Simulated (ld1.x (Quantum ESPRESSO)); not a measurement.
Scattering properties, ultrasoft potential for Cm

curium (Cm), ultrasoft, made with ld1.x (Quantum ESPRESSO) 7.5 (BP86, non-relativistic). Core [Xe] 4f14 5d10 6s2, reference 5f7 6p6 6d0 7s0 7p0 (charge +3). Waves: 7s (bound, empty): rcut 2.65, rcutus 2.85 bohr; 7s channel at 0.1 Ry: rcut 2.65, rcutus 2.85 bohr; 6p (bound): rcut 2.50, rcutus 3.30 bohr; 7p (bound, empty): rcut 2.50, rcutus 3.30 bohr; 6d (bound, empty): rcut 2.80, rcutus 3.80 bohr; 6d channel at -1.05 Ry: rcut 2.80, rcutus 3.80 bohr; 5f (bound): rcut 1.20, rcutus 1.50 bohr; 5f channel at -1.3 Ry: rcut 1.20, rcutus 1.50 bohr. Local part: all-electron potential smoothed inside 2.60 bohr (lloc = -1). Core correction: a·sin(br)/r model core, default radius (core density twice the valence density). Augmentation charge: PSQ, radius 1.15 bohr.

The phase is arctan(r·u′/u) with u = r·R(r), unwrapped; energies in Ry, scanned from -5 to 5 Ry. A pole is an energy at which the radial function vanishes at the test radius. The pseudo phase is shifted by a multiple of π to meet the all-electron one at the reference energy, and phase errors are pseudo minus all-electron; the curves can meet again beyond the range given. Levels narrower than the energy grid can be missing from the lists of poles. n/a: not evaluated, since a narrow level or a reset projector energy made the automatic matching unsafe.

Task: For each channel, where are the poles, and over which energies does the pseudopotential scatter like the atom?

Result:

| channel | radius (bohr) | reference energy (Ry) | poles, all-electron | poles, pseudo | unbroken range about the reference energy with phases within 0.05 rad | phase error 1 Ry above the reference energy (rad) |
| --- | --- | --- | --- | --- | --- | --- |
| s | 4.12 | -1.45 | -0.82, 3.10 | -0.82, 2.35, 4.97 | n/a | n/a |
| p | 4.12 | -1.15 | -3.42, -0.20, 3.86 | -3.42, -0.26, 2.05 | below 0.3 | -0.017 |
| d | 4.12 | -1.78 | -1.68, 1.10 | -1.67, -1.42, -0.17 | -1.8 to -1.6 | -3.229 |
| f | 4.12 | -2.78 | 0.14, 3.28 | 0.14, 3.35 | below 1.4 | +0.000 |

Note: ghost state, extra bound levels that the all-electron valence spectrum of the same l lacks: s at -108.0 eV (d not tested). A true bound ghost makes a file unfit for plane-wave use. Its overlap operator is not positive definite in a basis up to 400 Ry (lowest eigenvalue d -3.97), so the file is unfit for use: the generalised eigenproblem breaks down once the basis is large enough, and its test numbers describe a broken file.

Phases in the f channel:

```json
{"E (Ry)": "-5.00", "all-electron": "1.452", "pseudo": "1.452"}
{"E (Ry)": "-4.48", "all-electron": "1.444", "pseudo": "1.444"}
{"E (Ry)": "-3.96", "all-electron": "1.433", "pseudo": "1.433"}
{"E (Ry)": "-3.44", "all-electron": "1.420", "pseudo": "1.420"}
{"E (Ry)": "-2.92", "all-electron": "1.399", "pseudo": "1.399"}
{"E (Ry)": "-2.40", "all-electron": "1.377", "pseudo": "1.377"}
{"E (Ry)": "-1.88", "all-electron": "1.333", "pseudo": "1.333"}
{"E (Ry)": "-1.36", "all-electron": "1.236", "pseudo": "1.236"}
{"E (Ry)": "-0.84", "all-electron": "0.789", "pseudo": "0.789"}
{"E (Ry)": "-0.32", "all-electron": "-1.279", "pseudo": "-1.279"}
{"E (Ry)": "0.20", "all-electron": "-1.589", "pseudo": "-1.589"}
{"E (Ry)": "0.72", "all-electron": "-1.738", "pseudo": "-1.736"}
{"E (Ry)": "1.24", "all-electron": "-2.087", "pseudo": "-2.069"}
{"E (Ry)": "1.76", "all-electron": "-4.149", "pseudo": "-4.107"}
{"E (Ry)": "2.28", "all-electron": "-4.557", "pseudo": "-4.548"}
{"E (Ry)": "2.80", "all-electron": "-4.660", "pseudo": "-4.653"}
{"E (Ry)": "3.32", "all-electron": "-4.716", "pseudo": "-4.710"}
{"E (Ry)": "3.84", "all-electron": "-4.765", "pseudo": "-4.755"}
{"E (Ry)": "4.36", "all-electron": "-4.828", "pseudo": "-4.809"}
{"E (Ry)": "4.88", "all-electron": "-4.971", "pseudo": "-4.904"}
```

Timing: the run behind this took 1 s on one thread (processor not recorded).
